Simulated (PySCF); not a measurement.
A rate constant, worked out

An elementary step of CH5BFN, closed shell (CH₅BFN ([CH3][B]([NH2])[F]) → BNHF ([NH][B][F]) + CH₄; B–C, N–H broken or loosened, C–H formed or tightened). The start structure is the reactant molecule, and the electronic barrier above it is 3.694 eV by CCSD(T) at an estimated basis limit (MP2 extrapolated from triple and quadruple zeta, plus CCSD(T) − MP2 in triple zeta). Computed with PySCF 2.14 with density fitting (its default auxiliary sets; JK sets also for MP2 and CCSD(T)) (basis: def2-TZVPP and def2-QZVPP); correlated methods freeze the cores. Extrapolation: Hartree–Fock as exp(−7.88 √X), correlation as X^−2.97. Harmonic wavenumbers (analytic Hessian with the translational sum rule) at PBE0-D4/def2-TZVP (PySCF 2.14 with density fitting (its default auxiliary sets; JK sets also for MP2 and CCSD(T))), in cm⁻¹:

Start: 109, 321, 413, 449, 486, 615, 773, 861, 908, 910, 1276, 1375, 1393, 1457, 1475, 1632, 3048, 3113, 3137, 3633, 3741.

Saddle: 1161i, 144, 252, 350, 453, 518, 639, 689, 804, 966, 1089, 1145, 1266, 1436, 1451, 1699, 1908, 3049, 3138, 3196, 3650.

Task: Work out the transition-state-theory rate constant at 500 K from these numbers alone (harmonic vibrations; rotation, path degeneracy and anharmonicity left out), and the Wigner tunnelling factor. Use 1 cm⁻¹ = 1.2398 × 10⁻⁴ eV and k_B = 8.617 × 10⁻⁵ eV/K.

Result: Zero-point energies, half the sums: start 31125/2 cm⁻¹ = 1.9295 eV; saddle, real modes only, 27842/2 cm⁻¹ = 1.7260 eV.
Barrier with zero-point energy: 3.694 + 1.7260 − 1.9295 = 3.4905 eV.
k_BT = 0.04309 eV, so the barrier is 81.01 k_BT.
Vibrational partition functions from the zero-point level, ln q = −Σ ln(1 − exp(−hν/k_BT)): start 3.430, saddle 3.412.
k = (k_BT/h) exp(ln q‡ − ln q) exp(−E0/k_BT), with log₁₀(k_BT/h in s⁻¹) = 13.02: log₁₀ k = 13.02 + (-0.018 − 81.01)/2.3026 = -22.17, so k ≈ 7 × 10^(-23) s⁻¹.
Wigner factor: 1 + (hν‡/k_BT)²/24 = 1 + (3.34)²/24 = 1.47. A change of 1 kcal/mol (0.043 eV) in the barrier would change k by a factor of 2.7 at this temperature.

The T1 diagnostic stays at or below 0.014.

Labels in which every atom is bracketed show which atoms are joined, not bond orders.

For scale, one of the runs: CCSD(T)/def2-TZVPP, 194 basis functions, launched by `OMP_NUM_THREADS=4 python run.py`. Time: 2.8 min of wall clock on 4 CPU threads of an Intel Xeon; the host was shared. Peak host memory: 2.5 GiB.
